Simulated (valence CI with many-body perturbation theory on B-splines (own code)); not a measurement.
**Hs⁶⁸⁺: input, log and results**

Calculated by relativistic CI+MBPT: four valence electrons over a frozen Dirac-Fock core [Kr], a basis of 6 s, 6 p, 5 d, 5 f, 1 g functions for each j, with the one-electron correlation potential Σ1 (screened to all orders), the two-electron term Σ2, the three-electron term Σ3, Breit, model QED; selected single and double excitations, second order for the rest, scaled by the run's own slope (own B-spline code, finite nucleus).

Command, and the settings that its task file holds:

```sh
python run_cv.py task.json out
```

```
atom Hs  Z=108  mass_number=269  rms_radius_fm=5.9666
core [Kr]
valence 4d4
avg = 1
basis = S
breit = 1
cap = 10000
capref = 1200
cscale = 1
de = 0.0
dress = 0
eps = 2e-08
extrap = 1
h = 0.27
hh = 1
l2 = 3
lcore = 6
maxit = 60
n2 = 5
natural = 1
nlev = 21
nno = [3, 3, 3, 3, 1]
nroot = 26
nsp = [3, 3, 2, 2, 0]
pt2 = 1
qed = 1
rpa = 1
s1 = 2
s2 = 1
s3 = 1
screen = 1
tol = 2e-05
whole = 1
```

It took 34 s on 1 thread of Arm Neoverse V1 (shared host).

Log. The first blocks belong to the next ion, which gives the ionisation energy. Fields: 2J, parity (1 odd), roots, reference size, generating configurations, candidates as configurations/state functions, variational space P, stored matrix elements, Davidson steps; e2 is the range of second-order energies in hartree. The first line gives the box (bohr), its intervals, the orbitals and the steps of their self-consistent field. Window is the range of levels sought, series limit the energy at which the first omitted orbital would enter, core excitation an estimate of the first excitation out of the core, left out the lowest levels not solved, and shifts from estimates the range by which levels moved from their first estimate, all in cm⁻¹.

```
rmax 2.2 intervals 55 orbitals 40 references ['4d4', '4d3 4f', '4d2 4f2', '4d 4f3', '4d3 5s'] scf 3 t 1.0
2J=3 par=0 roots 2 ref 43 generators 2 cand 790/1906 P 431/999 nnz 0 it 0
2J=3 par=0 roots 2 ref 43 generators 5 cand 1032/2559 P 664/1641 nnz 0 it 4
   second order: generators 10 cand 1456/3434 e2 -0.00001 -0.00000
reference levels 697, estimated 19, window 1923236 1/cm; series limit 19065883, core excitation 2404045
2J=0 par=0 roots 2 ref 26 generators 4 cand 1199/2280 P 848/1518 nnz 0 it 4
2J=0 par=0 roots 2 ref 26 generators 8 cand 2744/6368 P 1065/2052 nnz 0 it 4
   second order: generators 8 cand 2527/5834 e2 -0.00001 -0.00000
2J=2 par=0 roots 2 ref 44 generators 3 cand 654/2866 P 771/3555 nnz 3.2e+06 it 4
2J=2 par=0 roots 2 ref 44 generators 8 cand 2904/17943 P 1010/4926 nnz 5.1e+06 it 5
   second order: generators 8 cand 2665/16572 e2 -0.00002 -0.00001
2J=8 par=0 roots 2 ref 85 generators 3 cand 789/4997 P 567/3612 nnz 3.5e+06 it 4
2J=8 par=0 roots 2 ref 85 generators 8 cand 2748/28488 P 997/6620 nnz 9.9e+06 it 5
   second order: generators 10 cand 2685/28343 e2 -0.00003 -0.00002
2J=4 par=0 roots 2 ref 78 generators 2 cand 824/5190 P 585/3607 nnz 3.3e+06 it 4
2J=4 par=0 roots 2 ref 78 generators 9 cand 3148/28014 P 1015/6687 nnz 9.3e+06 it 5
   second order: generators 10 cand 2718/24934 e2 -0.00003 -0.00002
2J=6 par=0 roots 2 ref 77 generators 3 cand 839/5695 P 503/3583 nnz 3.6e+06 it 4
2J=6 par=0 roots 2 ref 77 generators 6 cand 2820/29432 P 950/7057 nnz 1.1e+07 it 5
   second order: generators 9 cand 2727/28642 e2 -0.00003 -0.00002
left out: unestimated 3161362, estimated 2130184, shifts from estimates 0 to 13
operators 2.8
```

The Davidson iterations converged. The settings are bad on purpose, so the numbers may not be properties of the ion.

No measured spectrum was set against this ion. As an estimate, large intervals hold to a few tenths of a per cent, small ones and those within an open d or f shell to about a per cent. The list stops below the first excitations out of the core. Only levels of the ground parity were solved; by the run's estimate the other parity begins above the list, which can be wrong where configurations are misplaced.

```
Valence energy                            : -760.3157 hartree
Ionisation energy                         : 5027.7 eV (NIST: 5020 ± 50 eV (theoretical))
Reference configurations for the orbitals : 4d4, 4d3 4f, 4d2 4f2, 4d 4f3, 4d3 5s
Radial orbitals                           : 40
Box radius                                : 2.164 bohr
Largest variational space                 : 7057
Lowest levels                             : (4d3/2^4) J=0 0.00, (4d3/2^3 4d5/2) J=1 126.13, (4d3/2^3 4d5/2) J=4 134.49, (4d3/2^3 4d5/2) J=2 137.19, (4d3/2^3 4d5/2) J=3 139.02 eV
```

Levels are named by their leading jj configuration (3d3/2^4 stands for four electrons in 3d with j = 3/2), which in mixed levels can hold well under half, so a name can repeat and another be missing.
